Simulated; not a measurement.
Tb, configuration [Xe] 4f9 6s2 (the NIST ground configuration).

Method: Dirac Kohn-Sham, BLYP, spin-unpolarised, spherical densities, finite nucleus; open shells are shared between the two j in proportion to 2j + 1; Fermi nuclear charge, rms radius 5.06 fm; computed with a radial shooting solver on a logarithmic mesh with Libxc functionals.

Energy parts (hartree):
| part | energy |
|---|---|
| total | -11718.7782 |
| kinetic | 12814.8159 |
| electron-nucleus | -28846.2211 |
| Hartree | 4570.6810 |
| exchange-correlation | -258.0540 |

Orbitals (lengths in bohr, moments of r in powers of bohr; r(max) is where P^2 peaks; r(90%) holds 90 % of the orbital's charge):
orbital     occ.  eigenvalue (hartree)   r(max)      <r^2>  r(90%)  small-component weight
1s1/2          2             -1903.666  0.01364  0.0006316  0.0389                5.88e-02
2s1/2          2             -315.4095  0.07767   0.009829   0.142                1.30e-02
2p1/2          2             -299.7760  0.05858   0.007123   0.125                1.31e-02
2p3/2          4             -272.3299  0.06451   0.008353   0.134                1.21e-02
3s1/2          2             -69.94096   0.2200    0.06539   0.351                4.14e-03
3p1/2          2             -63.13551   0.2073    0.06080   0.344                4.08e-03
3p3/2          4             -57.47046   0.2198    0.06781   0.362                3.81e-03
3d3/2          4             -45.73141   0.1743    0.05394   0.334                3.69e-03
3d5/2          6             -44.49525   0.1778    0.05589   0.339                3.61e-03
4s1/2          2             -13.83877   0.5050     0.3311   0.778                1.32e-03
4p1/2          2             -11.17205   0.5087     0.3479   0.805                1.24e-03
4p3/2          4              -9.90936   0.5354     0.3867   0.848                1.14e-03
4d3/2          4              -5.51587   0.5419     0.4431   0.929                9.71e-04
4d5/2          6              -5.28783   0.5505     0.4586   0.945                9.44e-04
5s1/2          2              -1.73316    1.182      1.986    1.92                2.70e-04
5p1/2          2              -1.01749    1.292      2.577    2.22                2.10e-04
5p3/2          4              -0.85665    1.375      2.963    2.38                1.84e-04
6s1/2          2              -0.13163    3.459      19.64    6.18                2.66e-05
4f5/2    3.85714              -0.11918   0.5522      1.134    1.58                5.36e-04
4f7/2    5.14286              -0.09036   0.5575      1.213    1.63                5.22e-04

The highest occupied level is 4f7/2 at -2.459 eV. The density falls to 0.001 e/bohr^3 at r = 5.17 bohr.

Timing: the calculation behind this took 0.23 s (wall time) on one thread of Arm Neoverse N1. The host was shared, so the time is rough.
